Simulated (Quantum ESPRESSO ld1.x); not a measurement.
Results of a calculation; reference values are marked as such.
Question: The aim is the copper ion Cu+ in [Ar] 3d10. This ld1.x (Quantum ESPRESSO 7.5) run was made with `OMP_NUM_THREADS=1 ld1.x < ld1.in > ld1.out`. Can the result be used? Name any fault.

```
 &input
    zed=29.0,
    iswitch=1,
    rel=4,
    dft='PBE',
    config='[Ar] 3d10',
    verbosity='high',
    prefix='ld1',
    max_out_wfc=37,
    file_charge='ld1.rho',
 /
```

Output (excerpt):

```
     Program LD1 v.7.5 starts

 %%%%%%%%%%%%%%%%%%%%%%%%%%%%%%%%%%%%%%%%%%%%%%%%%%%%%%%%%%%%%%%%%%%%%%%%%%%%%%
     Error in routine ld1_readin (1):
     wrong rel
 %%%%%%%%%%%%%%%%%%%%%%%%%%%%%%%%%%%%%%%%%%%%%%%%%%%%%%%%%%%%%%%%%%%%%%%%%%%%%%

     stopping ...
```

Answer: No (refused). The line at issue: rel=4. The program stops in ld1_readin with "wrong rel": rel takes 0, 1 or 2. The sound input gives -1654.550 hartree.
